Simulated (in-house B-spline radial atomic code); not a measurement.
Radial electron density of Fr4+, [Xe] 4f14 5d10 6s2 (6p1/2)1 (6p3/2)1 (6d5/2)1. Computed with a radial B-spline atomic code at the basis-set limit: Dirac-Hartree-Fock, average of the jj configuration, Fermi nucleus of rms radius 5.6951 fm.

Columns: r (bohr), 4πr²n(r) (electrons per bohr), bar.

```
0.000362    3.862 #
0.000454    5.446 #
 0.00057    7.639 ##
0.000715    10.63 ###
0.000897    14.67 ####
 0.00113    20.18 #####
 0.00141     27.1 #######
 0.00177    36.21 ##########
 0.00222    47.56 #############
 0.00279    61.34 ################
  0.0035    76.99 #####################
 0.00439    93.66 #########################
 0.00551    109.7 #############################
 0.00692    122.8 #################################
 0.00868    130.2 ###################################
  0.0109    130.3 ###################################
  0.0137    124.2 #################################
  0.0171    117.1 ###############################
  0.0215    116.3 ###############################
   0.027    128.2 ##################################
  0.0339    149.3 ########################################
  0.0425    164.9 ############################################
  0.0533    160.8 ###########################################
  0.0669    141.4 ######################################
   0.084      133 ###################################
   0.105    148.3 ########################################
   0.132    158.3 ##########################################
   0.166      131 ###################################
   0.208     97.2 ##########################
   0.261    99.81 ###########################
   0.328      111 ##############################
   0.411    87.16 #######################
   0.516    50.47 #############
   0.647    34.63 #########
   0.812    29.85 ########
    1.02    20.96 ######
    1.28    11.54 ###
     1.6    6.212 ##
    2.01    3.413 #
    2.53    1.644 
    3.17   0.6503 
    3.98   0.1951 
    4.99  0.03756 
    6.26 0.003536 
    7.86 0.0001246 
    9.86 1.294e-06
```

On this grid the curve has 4 maxima, near 0.0109, 0.0425, 0.132, 0.328 bohr.

The 6p3/2 radial function P(r) = rR(r), positive near the nucleus, with its small component Q(r) (sign convention: Q ≈ (P' + κP/r)/2c):

```csv
r (bohr),P,Q
0.00113,0.001156,-0.0001891
0.00177,0.002631,-0.0004313
0.00279,0.005959,-0.0009803
0.00439,0.0131,-0.002168
0.00692,0.0277,-0.004633
0.0109,0.05459,-0.009318
0.0171,0.09554,-0.01697
0.027,0.1375,-0.02674
0.0425,0.1282,-0.03222
0.0669,-0.0008678,-0.02223
0.105,-0.1816,0.004051
0.166,-0.09544,0.01861
0.261,0.2515,-0.0001149
0.411,0.08265,-0.01215
0.647,-0.431,0.002525
1.02,-0.02234,0.00709
1.6,0.7613,-0.001337
2.53,0.6392,-0.003521
3.98,0.1428,-0.0009091
6.26,0.005925,-3.943e-05
```

Time and hardware: the run behind this needed 2.5 s of wall time on one thread (processor not recorded).
